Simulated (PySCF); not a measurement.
Computed structure and properties of Ra(NC)2

System: Ra(NC)2 (singlet); start: displaced along the imaginary mode (C2v). Method: PySCF 2.14.0, RKS PBE0, Ra CRENBL with ECP78, N def2-SVP, C def2-SVP; non-relativistic Hamiltonian with scalar-relativistic core potentials where named; density fitting; no spin-orbit coupling.

Input of the relaxation:

```python
mol = gto.M(atom='''
Ra     0.02894     0.00053    -0.00000
N     -0.24996    -0.00457     2.63598
C      0.01917     0.00035     3.81752
N     -0.24996    -0.00457    -2.63598
C      0.01917     0.00035    -3.81752''',
    basis={'Ra': 'CRENBL', 'N': 'def2-SVP', 'C': 'def2-SVP'},
    ecp={'Ra': 'CRENBL'},
    charge=0, spin=0)
mf = dft.RKS(mol, xc='PBE0')
mf.grids.atom_grid = (50, 194)
mf = mf.density_fit()  # fitting sets: Ra AutoAux, N def2-universal-JKFIT, C def2-universal-JKFIT
mf.conv_tol = 1e-08; mf.max_cycle = 55
mf.kernel(dm0)  # dm0: converged density of the start geometry
# quasi-Newton relaxation in Cartesian coordinates to a largest gradient under 0.00045 Eh/bohr, steps kept in the point group
```

Run from Python with OMP_NUM_THREADS=2; the lines above give its settings. Where DIIS fails, smearing, a level shift and second-order steps follow.
It took 24 s on 2 threads of Arm Neoverse V2, with other jobs on the host, from the converged density of the start.

Course of the relaxation:

```csv
step,energy above end (eV),largest force component within the symmetry (eV/Å)
0,0.2859,2.976
1,0.2778,3.414
2,0.1853,0.277
3,0.1801,0.138
4,0.1369,0.471
5,0.0758,0.263
6,0.0333,0.485
7,0.0212,0.231
8,0.0063,0.447
9,0.0001,0.078
10,-0.0001,0.016
11,0.0000,0.003
```

Relaxed geometry (C2v):

```xyz
5

Ra    0.9275    0.0170    0.0000
N    -0.3352   -0.0061    2.2421
C    -0.3448   -0.0063    3.4238
N    -0.3352   -0.0061   -2.2421
C    -0.3448   -0.0063   -3.4238
```

```
    contact      Å
Ra1–N2 (NC)  2.573
Ra1–N4 (NC)  2.573
```

On the finer grid (75, 302):

The HOMO is -7.18 eV, the LUMO is -2.37 eV and the dipole about the centre of mass is 8.42 D. The set of Mulliken populations of Ra1 outside the core potential is s 2.14, p 6.12, d 0.47 and the D3(BJ) dispersion energy (not in the energies) is -0.100 eV.

```tsv
atom	Mulliken (e)	Löwdin (e)	spin (e)
Ra1	1.27	0.98	0.00
N2	-0.45	-0.33	0.00
C3	-0.19	-0.16	0.00
N4	-0.45	-0.33	0.00
C5	-0.19	-0.16	0.00
```

No frequency check is given for this geometry.

Taking off one NC (charge -1, singlet; the rest: singlet) in vacuum, both parts rigid, costs 6.72 eV; the small basis without counterpoise inflates it. Most of it is the attraction of opposite charges; other ways to part are cheaper, and one spin state was tried for the rest.

Rigid scan of NC along the line from its metal:

(distance to N2 (Å), energy (eV)): (2.27, 0.518), (2.37, 0.203), (2.47, 0.045), (2.57, 0.000), (2.67, 0.036), (2.77, 0.129), (2.97, 0.414), (3.27, 0.936), (3.67, 1.612), (4.17, 2.309)

One start shape was tried, so this needn't be the lowest isomer.
